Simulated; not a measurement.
The rhodium ion Rh+, configuration [Kr] 4d8.

All-electron calculation, non-relativistic Kohn-Sham, exchange-only PBE, spin-polarised, spherical densities, point nucleus; open shells are filled with parallel spins first (spin-orbit coupling, left out, can overturn this in heavy ions); relativity is left out, which matters for an element this heavy. Program: a radial shooting solver on a logarithmic mesh with Libxc functionals.

Energy parts (hartree):
total: -4685.07073
kinetic: 4685.07073
electron-nucleus: -11147.06995
Hartree: 1910.10245
exchange: -133.17396

Orbitals (lengths in bohr, moments of r in powers of bohr; r(max) is where P^2 peaks):
orbital  occ.  eigenvalue (hartree)      <r^4>   r(max)      <r>   <1/r>
1s down     1             -822.4518  5.952e-06  0.02240  0.03385   44.48
1s up       1             -822.4517  5.952e-06  0.02240  0.03385   44.48
2s up       1             -117.1659   0.001106   0.1247   0.1473   10.08
2s down     1             -117.1541   0.001106   0.1247   0.1473   10.08
2p up       3             -108.6427  0.0007350  0.09790   0.1260   10.08
2p down     3             -108.6341  0.0007349  0.09789   0.1259   10.08
3s up       1             -21.03354    0.05292   0.3630   0.4031   3.552
3s down     1             -21.02773    0.05286   0.3631   0.4031   3.552
3p up       3             -17.65964    0.05342   0.3498   0.3960   3.466
3p down     3             -17.65284    0.05333   0.3498   0.3959   3.466
3d up       5             -11.44206    0.05053   0.2915   0.3701   3.305
3d down     5             -11.43144    0.05040   0.2916   0.3700   3.305
4s up       1              -3.08958      2.034   0.9079    1.011   1.349
4s down     1              -3.03392      2.027   0.9065    1.010   1.352
4p up       3              -2.06852      3.027   0.9561    1.096   1.231
4p down     3              -2.01112      3.030   0.9544    1.095   1.233
4d up       5              -0.49615      17.78    1.139    1.534  0.8849
4d down     3              -0.44153      20.52    1.138    1.565  0.8745

The highest occupied level is 4d down at -12.015 eV. The density falls to 0.001 e/bohr^3 at r = 3.77 bohr. The electron density at the nucleus is 6.379e+04 e/bohr^3. The spin density at the nucleus is -0.8087 e/bohr^3 (1s -0.0131, 2s -0.2963, 3s 0.0635, 4s -0.5628). For comparison, the ionisation energy in NIST's Atomic Spectra Database is 18.080 eV (semi-empirical). In exact Kohn-Sham theory the highest level is minus the ionisation energy, but local and semilocal functionals leave it too shallow, through self-interaction and a potential that decays too fast; potentials with the right tail come closer. Summed over all electrons, <r^2> = 37.41 bohr^2, which gives a Langevin (diamagnetic) susceptibility term of -29.6 x 10^-6 cm^3/mol. Virial ratio -V/T = 2.00000. Spin moment in Bohr magnetons: 2.

The run behind this needed 0.15 s (wall time) on one thread (processor not recorded).
